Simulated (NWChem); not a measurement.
|  | SMILES | formula | geometry optimised at |
|---|---|---|---|
| A | [BeH][SeH] | BeH2Se | B3LYP/6-31G* (spherical d) |
| B | [PH3]->[Au][I] | AuPH3I | PBE0/def2-SVP |
| C | [CH3][GeH]([Cl])[Cl] | CH4Cl2Ge | PBE-D3(BJ)/def2-SVP |
| D | [NH2][InH][NH2] | InN2H5 | PBE0/def2-SVP |

Q: Rank by dipole moment, lowest first, as NWChem gives it at PBE/def2-TZVP; def2 core potentials past Kr. Flexible species stand in one conformer each, which need not be the lowest.

A: A (0.50 D), D (1.46 D), C (2.70 D), B (6.81 D)
